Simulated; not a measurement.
Al II, configuration [Ne] 3s2.

All-electron calculation, scalar-relativistic Kohn-Sham, PBE, spin-polarised, spherical densities, finite nucleus; Fermi nuclear charge, rms radius 3.061 fm. Program: a radial shooting solver on a logarithmic mesh with Libxc functionals.

Energy parts (eV):
part                      energy
total                  -6598.022
kinetic                 6610.487
electron-nucleus      -15684.181
Hartree                 2972.145
exchange-correlation    -496.473

Orbitals (lengths in bohr, moments of r in powers of bohr; r(90%) holds 90 % of the orbital's charge):
orbital,occ.,eigenvalue (eV),<1/r>,r(90%),<r^4>
1s,2,-1519.632,12.63,0.215,0.0009828
2s,2,-116.5025,2.340,0.990,0.4150
2p,6,-77.9919,2.210,1.02,0.4903
3s,2,-14.8105,0.5654,3.59,69.83

The highest occupied level is 3s at -14.811 eV. The density falls to 0.001 e/bohr^3 at r = 3.89 bohr.

The run behind this took 0.07 s of wall time on one thread (processor not recorded).
